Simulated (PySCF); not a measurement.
Isomers of C3H8Si. Isolated molecules, 0 K electronic values unless said otherwise. One relaxed conformer stands for each flexible species; it need not be the lowest. Strings in code marks are SMILES.

Method: PBE-D3(BJ)/def2-TZVP // PBE0-D3(BJ)/def2-TZVP run with PySCF. All candidates: neutral, multiplicity 1. Excitations are Tamm–Dancoff values on a coarser integration grid. The basis has no diffuse functions, so Rydberg states are missing or too high.

| Item | Result |
|---|---|
| dipole moment | 1.41 D |
| HOMO | -6.43 eV |
| T1 excitation (TDA) | 4.33 eV |

Problem. Which member has these values?
(A) `C[SiH]1CC1`
(B) `C/C=C/[SiH3]`
(C) `C=[Si](C)C`
(D) `C/C=[SiH]/C`

Solution. B, `C/C=C/[SiH3]`. The others give `C[SiH]1CC1`: 0.80 D, -5.52 eV, 5.04 eV; `C/C=[SiH]/C`: 1.09 D, -4.87 eV, 2.70 eV; `C=[Si](C)C`: 1.95 D, -4.93 eV, 3.11 eV
